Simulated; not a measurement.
A run for the program: U-r2SCAN/def2-TZVPP on Al2Br2H4 (SMILES [AlH2][Br].[AlH2][Br]), a point of a bond scan (R = 1.723 Å).

Input:
```yaml
crystal:
  periodic: [false, false, false]
  atoms:
    - {symbol: Al, position_ang: [1.71222689, 0.01315889, -0.00901297]}
    - {symbol: Al, position_ang: [-1.71220507, -0.01328194, -0.01235774]}
    - {symbol: Br, position_ang: [-0.01387739, 1.79798504, -0.00539268]}
    - {symbol: H, position_ang: [2.48922212, 0.02802003, 1.52869245]}
    - {symbol: H, position_ang: [2.39371034, 0.01028497, -1.41938263]}
    - {symbol: Br, position_ang: [0.01386723, -1.79792776, 0.01534077]}
    - {symbol: H, position_ang: [-2.42141804, -0.01070176, 1.38417364]}
    - {symbol: H, position_ang: [-2.39080664, -0.02665738, -1.42405585]}
basis:
  gaussian:
    orbitals: def2-TZVPP
hamiltonian:
  xc: {name: r2SCAN}
magnetization: {spin_polarized: true, initial_magnetization: 0}
```

**Question.** What total energy does the run end on?

**Answer.** -5635.6392 hartree.

**Question.** How many basis functions does it have, and what does it roughly cost on one machine?

**Answer.** 236 functions; around 27 core-seconds (rough).
